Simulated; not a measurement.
Species: Li$_{2}$Cl$_{2}$, net charge 0, singlet state. SMILES: [Cl-].[Cl-].[Li+].[Li+]
Geometry from a B3LYP-D3(BJ)/def2-TZVP optimisation:
```
Li
Cl 1 2.1942
Li 2 2.1942 1 71.55
Cl 3 2.1942 2 108.45 1 0.00
```

Atomisation energy built up term by term with the program (kcal/mol; UHF references for open shells; valence terms freeze the core; atomic spin-orbit terms are left out; no core correlation term is included; no scalar relativity (X2C) term is included). Basis-set limits of correlation are two-point, X^-3; Hartree-Fock from the larger set.

| term | basis | kcal/mol |
|---|---|---|
| Hartree-Fock | def2-QZVPPD | (withheld) |
| CCSD correlation | CBS(def2-TZVPPD,def2-QZVPPD) | 57.28 |
| (T) | CBS(def2-TZVPPD,def2-QZVPPD) | (withheld) |
| sum: De |  | (withheld) |

### Question
Complete the blanks.

### Answer

- Hartree-Fock, kcal/mol: 215.59
- (T), kcal/mol: 4.60
- sum: De, kcal/mol: 277.5
